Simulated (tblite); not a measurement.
Compound: C5H8F3O (charge -1).
Structure used (GFN2-xTB), in Å, numbered top down from 1:
```xyz
17
C5H8F3O angstrom
C     -2.4894    0.2580   -0.3947
C     -1.1476   -0.4634   -0.4531
C     -0.0486    0.2756    0.2930
C      1.2266   -0.6467    0.3662
O      1.0799   -1.7808    0.9559
C      2.3260    0.2747    1.0437
F      2.0067    0.7317    2.2756
F      3.5230   -0.3308    1.1856
F      2.6124    1.4127    0.3288
H     -2.8135    0.3722    0.6382
H     -2.4077    1.2511   -0.8368
H     -3.2551   -0.2970   -0.9373
H     -0.8471   -0.5939   -1.4967
H     -1.2251   -1.4553   -0.0031
H      0.1907    1.2235   -0.1975
H     -0.3718    0.4745    1.3172
H      1.6337   -0.6942   -0.7085
```

The geometry is computed with GFN2-xTB (gas phase).

Take the most abundant isotopes and a rigid rotor. The values belong to one conformer with, in the numbering `[CH3:1][CH2:2][CH2:3][C@H:4]([O-:5])[C:6]([F:7])([F:8])[F:9]`, C1–C2–C3–C4 171°, C2–C3–C4–O5 -60°.

Problem. What are A, B and C (MHz)?

Solution. Ia = 168.45, Ib = 586.21, Ic = 646.70 u·Å²; 505379 MHz·u·Å²/I gives A = 3000, B = 862.1, C = 781.5 MHz.

Problem. What kind of rotor is it?

Solution. A near-prolate asymmetric top. Ray's parameter κ = (2B − A − C)/(A − C) = -0.927; −1 is the prolate and +1 the oblate limit.

Problem. Is it planar, by Δ = Ic − Ia − Ib?

Solution. Not planar: Δ = Ic − Ia − Ib = -107.96 u·Å². For a rigid frame Δ = −2 Σ m c², so Σ m c² = 53.98 u·Å² lies off the ab plane: 7.58 from hydrogen and 46.40 from heavier atoms. The atom farthest from that plane is 1.51 Å away.

Problem. Where do the levels up to J = 5 lie, in K?

Solution. Above 0(0,0), as E/k:
J = 1: 1(0,1) 0.079, 1(1,1) 0.181, 1(1,0) 0.185
J = 2: 2(0,2) 0.237, 2(1,2) 0.335, 2(1,1) 0.347, 2(2,1) 0.655, 2(2,0) 0.655
J = 3: 3(0,3) 0.473, 3(1,3) 0.566, 3(1,2) 0.589, 3(2,2) 0.891, 3(2,1) 0.892, 3(3,1) 1.414, 3(3,0) 1.414
J = 4: 4(0,4) 0.787, 4(1,4) 0.874, 4(1,3) 0.912, 4(2,3) 1.207, 4(2,2) 1.209, 4(3,2) 1.730, 4(3,1) 1.730, 4(4,1) 2.462, 4(4,0) 2.462
J = 5: 5(0,5) 1.179, 5(1,5) 1.258, 5(1,4) 1.316, 5(2,4) 1.601, 5(2,3) 1.605, 5(3,3) 2.125, 5(3,2) 2.125, 5(4,2) 2.856, 5(4,1) 2.856, 5(5,1) 3.797, 5(5,0) 3.797
Those of J = 1 are B + C, A + C and A + B.

Problem. Estimate the classical rotational partition function at 50 K, 298.15 K and 500 K.

Solution. Point group C1, symmetry number σ = 1; q = (√π/σ)·√((kT/h)³/(ABC)), k/h = 20836.6 MHz/K: 41900 at 50 K, 610000 at 298.15 K, 1330000 at 500 K.

Its GFN2-xTB frequencies are all real (lowest 50 cm⁻¹). Constants of a rigid frame at the computed geometry: no zero-point averaging, no centrifugal distortion.

Time: 0.38 s wall. Hardware: an Arm Neoverse V1 with one thread, shared host. That covers the optimisation of the geometry.
